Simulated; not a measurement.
Results of a calculation; reference values are marked as such.
Hg, configuration [Hg]. Code: a radial shooting solver on a logarithmic mesh with Libxc functionals. Model: scalar-relativistic Kohn-Sham, exchange-only r2SCAN, spin-polarised, spherical densities, finite nucleus; meta-GGA in the generalised Kohn-Sham scheme; Fermi nuclear charge, rms radius 5.4648 fm.

X-ray form factor f0, the Fourier transform of the density (f0(0) = 80):

sin(theta)/lambda (1/angstrom),f0 (electrons)
0.05,78.902
0.1,76.015
0.15,72.169
0.2,68.033
0.25,63.967
0.3,60.125
0.4,53.293
0.5,47.580
0.6,42.795
0.8,35.125
1,29.065
1.25,23.250
1.5,19.240
2,14.878

Cost: the calculation behind this took 0.27 s on one thread (processor not recorded).
